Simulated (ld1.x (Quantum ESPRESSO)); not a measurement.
# How hard is this scandium RRKJ potential?

```json
{
 "Element": "Sc (Z = 21)",
 "Generator": "ld1.x (Quantum ESPRESSO) 7.5",
 "Type": "norm-conserving RRKJ (Kleinman–Bylander form)",
 "Functional": "LDA (PZ)",
 "Relativity": "scalar-relativistic",
 "Frozen core": "[Ne]",
 "Valence charge": "11",
 "Reference configuration": "3s2 3p6 3d1 4s1 4p1",
 "Partial waves": "3s (bound): rc 1.70 bohr; 3p (bound): rc 2.32 bohr; 3d (bound): rc 3.06 bohr",
 "Local potential": "the d channel",
 "Core correction": "Bessel-smoothed model core inside 0.80 bohr"
}
```

Occupied shells without a wave of their own: 4p, 4s. They enter only through the test configuration that unscreens the potential, and ld1.x also counts them in the model core charge.

The pseudo-atom Hamiltonian at the reference potential is diagonalised in spherical Bessel functions j_l(qr) that vanish at 20 bohr, with q² up to the cutoff. All-electron valence levels (Ry): 3s -4.1159, 4s -0.3685, 3p -2.5612, 4p -0.1543, 3d -0.3359.

Problem. How do the lowest levels (Ry) of each channel move with the cutoff, and are there ghosts?

Solution.

```json
{"cutoff (Ry)": "8", "s #1": "-4.0549", "s #2": "-0.3108", "s #3": "-0.0168", "p #1": "-1.8928", "p #2": "-0.0943", "d #1": "-0.0145", "d #2": "0.0661", "f #1": "0.0853", "f #2": "0.1959", "Σ f·Δε (mRy)": "4624.7"}
{"cutoff (Ry)": "12", "s #1": "-4.0799", "s #2": "-0.3905", "s #3": "-0.0354", "p #1": "-2.3321", "p #2": "-0.1074", "d #1": "-0.1455", "d #2": "0.0333", "f #1": "0.0853", "f #2": "0.1958", "Σ f·Δε (mRy)": "1714.7"}
{"cutoff (Ry)": "15", "s #1": "-4.0804", "s #2": "-0.4249", "s #3": "-0.0438", "p #1": "-2.4870", "p #2": "-0.1150", "d #1": "-0.2301", "d #2": "0.0282", "f #1": "0.0853", "f #2": "0.1958", "Σ f·Δε (mRy)": "657.4"}
{"cutoff (Ry)": "21", "s #1": "-4.0959", "s #2": "-0.4529", "s #3": "-0.0518", "p #1": "-2.5530", "p #2": "-0.1204", "d #1": "-0.3252", "d #2": "0.0248", "f #1": "0.0853", "f #2": "0.1958", "Σ f·Δε (mRy)": "101.9"}
{"cutoff (Ry)": "25", "s #1": "-4.1038", "s #2": "-0.4532", "s #3": "-0.0520", "p #1": "-2.5606", "p #2": "-0.1213", "d #1": "-0.3329", "d #2": "0.0245", "f #1": "0.0853", "f #2": "0.1958", "Σ f·Δε (mRy)": "32.1"}
{"cutoff (Ry)": "35", "s #1": "-4.1151", "s #2": "-0.4539", "s #3": "-0.0521", "p #1": "-2.5611", "p #2": "-0.1214", "d #1": "-0.3358", "d #2": "0.0244", "f #1": "0.0853", "f #2": "0.1958", "Σ f·Δε (mRy)": "2.7"}
{"cutoff (Ry)": "40", "s #1": "-4.1158", "s #2": "-0.4541", "s #3": "-0.0521", "p #1": "-2.5612", "p #2": "-0.1214", "d #1": "-0.3358", "d #2": "0.0244", "f #1": "0.0853", "f #2": "0.1958", "Σ f·Δε (mRy)": "0.8"}
{"cutoff (Ry)": "50", "s #1": "-4.1158", "s #2": "-0.4542", "s #3": "-0.0522", "p #1": "-2.5612", "p #2": "-0.1214", "d #1": "-0.3359", "d #2": "0.0244", "f #1": "0.0853", "f #2": "0.1958", "Σ f·Δε (mRy)": "0.4"}
{"cutoff (Ry)": "400", "s #1": "-4.1160", "s #2": "-0.4542", "s #3": "-0.0522", "p #1": "-2.5612", "p #2": "-0.1214", "d #1": "-0.3359", "d #2": "0.0244", "f #1": "0.0853", "f #2": "0.1958", "Σ f·Δε (mRy)": "0.0"}
```

Result: no extra level below or beside the all-electron valence levels (s, p, d, f tested); 10 mRy is reached at 30 Ry and 1 mRy at 40 Ry.

The potential misses its own reference levels by up to 1.2 eV, so it is not fit for use. ld1.x takes every shell without a wave as core, so the model core holds the 4p, 4s electrons as well and exchange and correlation see them twice. This cancels in the reference configuration, but the file is broken for other ones, and its errors say nothing about a proper core correction. Its largest configuration-test error is +3563 meV.

Run time: the run behind this took 2.8 s of wall time on one thread (processor not recorded).
